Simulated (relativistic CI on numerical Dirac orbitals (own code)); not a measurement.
# One change at a time: Fr66+

Base calculation: Dirac-Coulomb-Breit CI, separate exchange-only KLI orbitals for each configuration, model QED (radiative potential, 1s self-energy scaled to tabulated hydrogen-like ionisation energies), unscaled Slater integrals.

Configuration list (outside the closed core [Ne]): 3s²3p⁶3d³, 3s²3p⁵3d⁴, 3s3p⁶3d⁴, 3s²3p⁶3d²4s, 3s²3p⁶3d²4p, 3s²3p⁶3d²4d, 3s²3p⁵3d³4s, 3s²3p⁶3d²4f, 3s²3p⁵3d³4p, 3s3p⁶3d³4s, 3s²3p⁶3d4s4p, 3p⁶3d⁴4p, 3s3p⁶3d³4p, 3s²3p⁶3d²5s, 3s²3p⁶3d²5p, 3s²3p⁶3d4p4d, 3s²3p⁶3d²5d, 3s²3p⁶3d²5f, 3s²3p⁶3d²5g, 3s3p⁶3d²4s4p, 3s²3p⁶3d²6s, 3p⁶3d⁵, 3p⁵3d⁶, 3p⁵3d⁵4s, 3s²3p⁶3d4s², 3s²3p⁶4s²4p, 3s²3p⁶4s²4d, 3p⁶3d⁴4s, 3p⁵3d⁴4s², 3s²3p⁶3d4s4d, 3s²3p⁶4s4p4d, 3s²3p⁶4s4d², 3s²3p⁵3d4s²4d, 3s²3p⁶3d4p², 3s²3p⁶4s4p², 3s²3p⁶4p³, 3s²3p⁶4p²4d, 3s²3p⁵3d4s4p², 3s²3p⁶3d4d², 3s²3p⁶4p4d², 3s²3p⁶4d³, 3s²3p⁵3d4s4d², 3s3p⁶3d²4s², 3s3p⁶3d4s²4p, 3s3p⁶3d4s²4d. Double excitations out of closed p, d and f shells are left out; levels of such configurations are missing from the list, as are those of other unlisted configurations, and high levels can miss mixing partners. These lack a partner that the ground configuration has and come out too high: 3s²3p⁵3d³4p.

The lowest level and the first level of each name with at least 55 % of one term (blank where a level has no safe partner in the second run):

```tsv
Level	Base (eV)	Shift (eV)
3s²3p⁶3d³ ²D3/2	0.000	0.000
3s²3p⁶3d³ ⁴F5/2	147.462	+0.010
3s²3p⁶3d³ ⁴P1/2	162.021	+0.009
3s²3p⁶3d³ ⁴F7/2	305.408	+0.020
3s²3p⁶3d³ ²H11/2	322.337	+0.020
3s²3p⁶3d³ ²P1/2	322.501	+0.018
3s²3p⁶3d³ ²F7/2	334.904	+0.019
3s²3p⁵3d⁴ ²I°13/2	677.822	-0.238
```

At this charge energies of transitions that change n are usually good to better than 1 %, and those within a shell (Δn = 0) to a few per cent.

(1) One thing was changed in a second run, which moved the levels as shown. Which?
A. one mean potential for all configurations
B. Breit term removed
C. QED terms removed
D. only the first configuration
E. configuration mixing switched off

## Answers

(1) A. One mean potential for all configurations. One potential for all configurations removes the relaxation of the orbitals, which moves whole configurations and changes the integrals a little.

LS names give the leading component of a level, which can be under half, so a name can repeat, a term be missing and a line seem to break the LS rules.

Of two timed runs behind this, the shorter took 3 s of wall time and the longer 3.7 s, on one thread of Intel Xeon 6975P-C (Granite Rapids). The hosts were shared with other jobs, which can slow a run.
